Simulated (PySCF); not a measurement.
The bridging unit E of a benzo-fused heterole is swapped. Isolated molecules, 0 K electronic values unless said otherwise. Strings in code marks are SMILES.

The four lowest singlet excitations (Tamm–Dancoff). Calculation: PySCF with PBE-D3(BJ)/def2-TZVP // PBE0-D3(BJ)/def2-SVP. Excitations are Tamm–Dancoff values on a coarser integration grid. The basis has no diffuse functions, so Rydberg states are missing or too high.

```tsv
state	energy (eV)	wavelength (nm)	oscillator strength
S1	4.37	284	0.058
S2	4.66	266	0.011
S3	5.29	234	0.009
S4	5.71	217	0.056
```

Task: Name which member gives these states.
A) `Cn1ccc2ccccc21`
B) `F[Si]1(F)C=Cc2ccccc21`
C) `C=C1C=Cc2ccccc21`
D) `O=S1(=O)C=Cc2ccccc21`

Result: A, `Cn1ccc2ccccc21`
